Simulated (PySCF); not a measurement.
C2H10BN, triplet, at the geometry of the source list (a higher spin typed on purpose: for a closed-shell molecule this is an excited state); SVWN5/def2-SV(P) in PySCF.

Input for PySCF:
```python
from pyscf import gto, scf, dft

mol = gto.M(
    atom='''
B     1.25460000    0.28220000    0.81690000
H     1.84900000   -0.72330000    1.06550000
H     1.76290000    0.91750000   -0.05490000
H     1.03460000    0.93010000    1.79660000
C    -0.10710000   -1.14110000   -0.83750000
N    -0.21740000   -0.18940000    0.25800000
C    -1.03850000    0.95350000   -0.11320000
H    -1.08970000   -1.47870000   -1.18160000
H     0.41760000   -0.66330000   -1.66360000
H     0.47850000   -1.99910000   -0.51580000
H    -0.63880000   -0.65320000    1.05850000
H    -2.04080000    0.64840000   -0.42920000
H    -0.55050000    1.48220000   -0.93080000
H    -1.11440000    1.63410000    0.73130000
''',
    basis='def2-sv(p)',
    spin=2,
    verbose=4,
)

mf = dft.UKS(mol)
mf.xc = 'lda,vwn'
mf.kernel()
mf.analyze()
```

Problem. Write the output that PySCF gives for this input, abridged.

Solution. 
```
PySCF version 2.14.0

[INPUT] verbose = 4
[INPUT] num. atoms = 14
[INPUT] num. electrons = 34
[INPUT] charge = 0
[INPUT] spin (= nelec alpha-beta = 2S) = 2
[INPUT] symmetry False subgroup None
[INPUT] Mole.unit = angstrom
[INPUT] Symbol           X                Y                Z      unit          X                Y                Z       unit  Magmom
[...]
nuclear repulsion = 136.792257595923
number of shells = 44
number of NR pGTOs = 136
number of NR cGTOs = 76
basis = def2-sv(p)
ecp = {}

******** <class 'pyscf.dft.uks.UKS'> ********
method = UKS
initial guess = minao
damping factor = 0
level_shift factor = 0
DIIS = <class 'pyscf.scf.diis.CDIIS'>
diis_start_cycle = 1
diis_space = 8
diis_damp = 0
SCF conv_tol = 1e-09
SCF conv_tol_grad = None
SCF max_cycles = 50
direct_scf = True
direct_scf_tol = 1e-13
number electrons alpha = 18  beta = 16
XC library pyscf.dft.libxc version 7.1.2
    S. Lehtola, C. Steigemann, M. J. T. Oliveira, and M. A. L. Marques,  SoftwareX 7, 1–5 (2018)
XC functionals = lda,vwn
    P. A. M. Dirac,  Math. Proc. Cambridge Philos. Soc. 26, 376 (1930)
    F. Bloch,  Z. Phys. 57, 545 (1929)
    S. H. Vosko, L. Wilk, and M. Nusair,  Can. J. Phys. 58, 1200 (1980)
radial grids:
    Treutler-Ahlrichs [JCP 102, 346 (1995); DOI:10.1063/1.469408] (M4) radial grids

becke partition: Becke, JCP 88, 2547 (1988); DOI:10.1063/1.454033
pruning grids: <function nwchem_prune>
grids dens level: 3
symmetrized grids: False
atomic radii adjust function: <function treutler_atomic_radii_adjust>
small_rho_cutoff = 0
Set gradient conv threshold to 3.16228e-05
tot grids = 154264
init E= -160.143864841292

cycle= 1 E= -159.782740739916  delta_E= 0.361  |g|= 0.336  |ddm|= 5.02

cycle= 2 E= -159.621860735033  delta_E= 0.161  |g|= 0.624  |ddm|= 4.09

cycle= 3 E= -159.849861814542  delta_E= -0.228  |g|= 0.157  |ddm|= 3.42

cycle= 4 E= -159.845722744126  delta_E= 0.00414  |g|= 0.169  |ddm|=  1.7

cycle= 5 E= -159.870832275148  delta_E= -0.0251  |g|= 0.0813  |ddm|= 0.564

cycle= 6 E= -159.848373838647  delta_E= 0.0225  |g|= 0.149  |ddm|= 0.74

cycle= 7 E= -159.866516532494  delta_E= -0.0181  |g|= 0.0858  |ddm|= 0.521

cycle= 8 E= -159.864578596906  delta_E= 0.00194  |g|= 0.0909  |ddm|= 0.702

cycle= 9 E= -159.868381856601  delta_E= -0.0038  |g|= 0.0798  |ddm|= 0.264

cycle= 10 E= -159.868196733479  delta_E= 0.000185  |g|= 0.0806  |ddm|= 0.012

cycle= 11 E= -159.868655390261  delta_E= -0.000459  |g|= 0.0807  |ddm|= 0.121

cycle= 12 E= -159.866024375513  delta_E= 0.00263  |g|= 0.0872  |ddm|= 0.268

cycle= 13 E= -159.871973463923  delta_E= -0.00595  |g|= 0.062  |ddm|= 0.343

cycle= 14 E= -159.861915137922  delta_E= 0.0101  |g|= 0.0999  |ddm|= 0.707

cycle= 15 E= -159.86767940186  delta_E= -0.00576  |g|= 0.0775  |ddm|= 0.291

cycle= 16 E= -159.862243024681  delta_E= 0.00544  |g|= 0.0996  |ddm|= 0.599

cycle= 17 E= -159.864926083999  delta_E= -0.00268  |g|= 0.0874  |ddm|= 0.524

cycle= 18 E= -159.865408867119  delta_E= -0.000483  |g|= 0.0856  |ddm|= 0.0293

cycle= 19 E= -159.863054379941  delta_E= 0.00235  |g|= 0.0951  |ddm|= 0.171

cycle= 20 E= -159.861833847174  delta_E= 0.00122  |g|= 0.103  |ddm|= 0.273

cycle= 21 E= -159.86809384319  delta_E= -0.00626  |g|= 0.0777  |ddm|= 0.511

cycle= 22 E= -159.870711427329  delta_E= -0.00262  |g|= 0.0697  |ddm|= 0.333

cycle= 23 E= -159.871454954237  delta_E= -0.000744  |g|= 0.0653  |ddm|= 0.126

cycle= 24 E= -159.872514666087  delta_E= -0.00106  |g|= 0.0594  |ddm|= 0.425

cycle= 25 E= -159.867930866529  delta_E= 0.00458  |g|= 0.0762  |ddm|= 0.317

cycle= 26 E= -159.871735521068  delta_E= -0.0038  |g|= 0.0629  |ddm|= 0.64

cycle= 27 E= -159.862286286493  delta_E= 0.00945  |g|= 0.0995  |ddm|= 0.696

cycle= 28 E= -159.862365375154  delta_E= -7.91e-05  |g|= 0.0995  |ddm|= 0.0289

cycle= 29 E= -159.861584174139  delta_E= 0.000781  |g|= 0.103  |ddm|= 0.0423

cycle= 30 E= -159.859131908591  delta_E= 0.00245  |g|= 0.113  |ddm|= 0.243

[...]
SCF not converged.
Total Energy =                        -159.867128724059285
[...]
spin_pop of  0 B 3dxy      0.00058
spin_pop of  0 B 3dyz      0.00032
spin_pop of  0 B 3dz^2     0.00057
spin_pop of  0 B 3dxz      0.00038
spin_pop of  0 B 3dx2-y2    0.00040
spin_pop of  1 H 1s        0.32012
spin_pop of  1 H 2s        0.00861
spin_pop of  2 H 1s        0.12120
spin_pop of  2 H 2s        0.00735
spin_pop of  3 H 1s        0.05607
spin_pop of  3 H 2s        0.01014
spin_pop of  4 C 1s       -0.00000
spin_pop of  4 C 2s        0.02462
spin_pop of  4 C 3s        0.00126
spin_pop of  4 C 2px       0.00523
spin_pop of  4 C 2py       0.01961
spin_pop of  4 C 2pz       0.03009
spin_pop of  4 C 3px       0.00055
spin_pop of  4 C 3py       0.00230
spin_pop of  4 C 3pz       0.00493
spin_pop of  4 C 3dxy     -0.00000
spin_pop of  4 C 3dyz      0.00004
spin_pop of  4 C 3dz^2     0.00006
spin_pop of  4 C 3dxz     -0.00001
spin_pop of  4 C 3dx2-y2   -0.00001
spin_pop of  5 N 1s        0.00000
spin_pop of  5 N 2s        0.11992
spin_pop of  5 N 3s        0.01428
spin_pop of  5 N 2px      -0.00493
spin_pop of  5 N 2py       0.00723
spin_pop of  5 N 2pz       0.02339
spin_pop of  5 N 3px       0.00010
spin_pop of  5 N 3py       0.00015
spin_pop of  5 N 3pz       0.00173
spin_pop of  5 N 3dxy      0.00011
spin_pop of  5 N 3dyz      0.00010
spin_pop of  5 N 3dz^2     0.00002
spin_pop of  5 N 3dxz      0.00009
spin_pop of  5 N 3dx2-y2   -0.00000
spin_pop of  6 C 1s       -0.00000
spin_pop of  6 C 2s        0.02620
spin_pop of  6 C 3s        0.00129
spin_pop of  6 C 2px       0.03641
spin_pop of  6 C 2py       0.03386
spin_pop of  6 C 2pz       0.00950
spin_pop of  6 C 3px       0.00090
spin_pop of  6 C 3py       0.00632
spin_pop of  6 C 3pz       0.00073
spin_pop of  6 C 3dxy      0.00004
spin_pop of  6 C 3dyz      0.00002
spin_pop of  6 C 3dz^2    -0.00002
spin_pop of  6 C 3dxz      0.00006
spin_pop of  6 C 3dx2-y2    0.00006
spin_pop of  7 H 1s        0.01785
spin_pop of  7 H 2s        0.01663
spin_pop of  8 H 1s        0.00967
spin_pop of  8 H 2s        0.01288
spin_pop of  9 H 1s        0.03029
spin_pop of  9 H 2s        0.01966
spin_pop of  10 H 1s        0.14057
spin_pop of  10 H 2s        0.08701
spin_pop of  11 H 1s        0.03524
spin_pop of  11 H 2s        0.01641
spin_pop of  12 H 1s        0.01036
spin_pop of  12 H 2s        0.01262
spin_pop of  13 H 1s        0.03455
spin_pop of  13 H 2s        0.01979
 ** Mulliken Spin Density (per atom)  **
spin density of  0 B =      0.64672
spin density of  1 H =      0.32874
spin density of  2 H =      0.12855
spin density of  3 H =      0.06621
spin density of  4 C =      0.08867
spin density of  5 N =      0.16220
spin density of  6 C =      0.11538
spin density of  7 H =      0.03448
spin density of  8 H =      0.02256
spin density of  9 H =      0.04995
spin density of  10 H =      0.22758
spin density of  11 H =      0.05165
spin density of  12 H =      0.02298
spin density of  13 H =      0.05433
 ** Mulliken pop alpha/beta on meta-lowdin orthogonal AOs **
 ** Mulliken pop       alpha | beta **
In total            18.00000 | 16.00000
 ** Mulliken atomic charges   ( Nelec_alpha | Nelec_beta ) **
charge of  0B =     -0.34419  (     2.99545      2.34874 )
charge of  1H =      0.27684  (     0.52595      0.19721 )
charge of  2H =      0.09912  (     0.51471      0.38616 )
charge of  3H =     -0.01053  (     0.53837      0.47216 )
charge of  4C =     -0.28148  (     3.18507      3.09640 )
charge of  5N =     -0.11125  (     3.63673      3.47453 )
charge of  6C =     -0.25507  (     3.18523      3.06985 )
charge of  7H =      0.09028  (     0.47210      0.43762 )
charge of  8H =      0.09748  (     0.46254      0.43998 )
charge of  9H =      0.08328  (     0.48334      0.43339 )
charge of  10H =      0.05994  (     0.58382      0.35624 )
charge of  11H =      0.11111  (     0.47027      0.41862 )
charge of  12H =      0.09762  (     0.46268      0.43970 )
charge of  13H =      0.08685  (     0.48374      0.42941 )
Dipole moment(X, Y, Z, Debye):  0.66932, -0.68775, -1.42780
```

Convergence was not reached.
